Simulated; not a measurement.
Breaking the Te1–H2 bond in FHTe (SMILES F[TeH]) (multiplicity 1 held, fragments rigid). Energies count from the point at 1.668 Å.
Geometry at that point (charge 0, multiplicity 1):
| atom | x (Å) | y (Å) | z (Å) |
|---|---|---|---|
| Te | 0.1852 | -0.0606 | 0.2005 |
| H | 1.3119 | -0.3094 | -1.0040 |
| F | -1.2157 | 0.3844 | -1.0470 |

R- and RO- levels are restricted; in cc, def2 and unpolarised 6-31G sets they are followed outwards from rest. Unrestricted levels (U-) break spin symmetry where that is lower. Active spaces are followed from a long bond inwards. Levels need not reach the same state.

Frozen-core correlation. Filled d and f shells under p-block atoms count as core.

The values were computed with an electronic-structure code (Gaussian orbitals).  In def2 rows elements past Kr take small-core potentials, without spin–orbit coupling.

```csv
level,energy at R = 5.337 Å (eV)
R-HF/def2-SVP,7.077
U-HF/def2-SVP,2.064
R-SCS-MP2/def2-SVP,[?]
U-SCS-MP2/def2-SVP,2.792
R-CCSD/def2-SVP,3.293
U-CCSD/def2-SVP,2.834
R-CCSDT(Q)/def2-SVP,2.824
"FIC-NEVPT4(SD) on CASSCF(2,2)/def2-SVP",2.827
"FIC-MRCISD+Q on CASSCF(2,2)/def2-SVP",2.854
```

At this stretched bond R-CCSD ends too high (3.293 eV, against 2.827 and 2.854 eV from the two multireference levels), which is a failure of the method on a closed-shell reference and not the bond's true energy.

Task: Some entries are withheld; supply them.

Result: 
- R-SCS-MP2/def2-SVP, energy at R = 5.337 Å (eV): 2.466

This lies below the multireference values and is not the bond's true energy either: perturbation theory on a restricted reference breaks down as the bond breaks.

Doubts at one or more of the structures used: a restricted determinant that unrestricted orbitals would lower (R-HF/def2-SVP, R-SCS-MP2/def2-SVP, R-CCSD/def2-SVP, R-CCSDT(Q)/def2-SVP); a spin-contaminated determinant (U-HF/def2-SVP, U-SCS-MP2/def2-SVP, U-CCSD/def2-SVP); other coupled-cluster roots lie near (R-CCSD/def2-SVP, R-CCSDT(Q)/def2-SVP).

The program is a code for electronic structure.
